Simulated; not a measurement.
One change: `CBOC=[Se]` becomes `CBO`.

PBE0-D4/def2-TZVP geometries, multiplicity 1. Each molecule was computed in one conformer, which needn't be the lowest.

Scalar relativity is left out up to krypton. Spin–orbit coupling is left out; it splits and shifts lone-pair levels of the heavy atoms by tenths of an eV.

```json
{"property": "LUMO energy (ωB97M-V/def2-TZVPP) / eV", "`CBOC=[Se]`": "-0.28"}
{"property": "HOMO energy (PBE0/def2-TZVPP) / eV", "`CBOC=[Se]`": "-6.57"}
{"property": "LUMO energy (PBE/def2-TZVPP) / eV", "`CBOC=[Se]`": "-3.22"}
{"property": "HOMO–LUMO gap (ωB97M-V/def2-TZVPP) / eV", "`CBOC=[Se]`": "8.48"}
{"property": "LUMO energy (B3LYP/def2-TZVPP) / eV", "`CBOC=[Se]`": "-2.54"}
{"property": "size of the dipole moment (B3LYP/def2-TZVPP) / D", "`CBOC=[Se]`": "1.54"}
```

(1) What does the change do to each property? (An estimate is asked.)

Results:

(1) Computed: 
```tsv
property	`CBO`	shift
LUMO energy (ωB97M-V/def2-TZVPP) / eV	2.10	2.38
HOMO energy (PBE0/def2-TZVPP) / eV	-8.57	-2.00
LUMO energy (PBE/def2-TZVPP) / eV	-0.81	2.41
HOMO–LUMO gap (ωB97M-V/def2-TZVPP) / eV	13.02	4.54
LUMO energy (B3LYP/def2-TZVPP) / eV	-0.05	2.49
size of the dipole moment (B3LYP/def2-TZVPP) / D	1.05	-0.49
```

With PBE0 the HOMO falls by 2.00 eV and the LUMO rises by 2.56 eV, so the gap widens by about 4.56 eV. PBE moves the HOMO by -1.66 eV and ωB97M-V by -2.17 eV. Dipoles are sizes alone; their direction can turn.

B3LYP here is the variant with VWN-RPA as its local correlation; programs differ in this.

Positive LUMOs are unbound, so they and the gaps depend on the basis.

Wall times of runs on species here (8 to 10 atoms): PBE0-D4/def2-TZVPP single point (2 runs), 1.2 to 3.2 s each on 2 to 4 threads; B97M-V/def2-TZVPP single point, 3.4 s on 2 threads; wB97M-V/def2-TZVPP single point (2 runs), 4.3 to 11 s each on 2 to 4 threads; PBE0-D4/def2-TZVP relaxation (2 runs), 9.5 to 34 s each on 2 to 4 threads; PBE0-D4/def2-TZVP vibrational analysis, 39 s on 2 threads. The processor was Intel Xeon Platinum 8175M (where recorded). Some hosts were shared with other jobs. The program was a development build.
